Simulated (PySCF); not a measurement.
Series CXY, Y = silyl, computed as singlets and as triplets. Isolated molecules, 0 K electronic values unless said otherwise. One relaxed conformer stands for each flexible species; it need not be the lowest. Strings in code marks are SMILES.

Computed with PySCF with PBE0-D3(BJ)/def2-TZVP. 

```
species                                                                               highest occupied spin orbital (eV)  dipole moment (D)
------------------------------------------------------------------------------------  ----------------------------------  -----------------
X = cyano, multiplicity 3 (`N#C[C][SiH3]` (lower triplet))                                                         -7.88               3.40
X = ethynyl, multiplicity 3 (`C#C[C][SiH3]` (lower triplet))                                                       -6.63                ___
X = mercapto, multiplicity 1 (`[SiH3][C]S` (lower singlet; Si–C–S–H torsion 180°))                                     –                  –
X = mercapto, multiplicity 3 (`[SiH3][C]S` (excited triplet; Si–C–S–H torsion 103°))                               -5.92                  –
X = isocyano, multiplicity 3 (`[C-]#[N+][C][SiH3]` (lower triplet))                                                -7.03               3.42
```

Problem. Some entries are withheld; supply them.

Solution. 
- X = ethynyl, multiplicity 3 (`C#C[C][SiH3]` (lower triplet)), dipole moment (D): 0.65
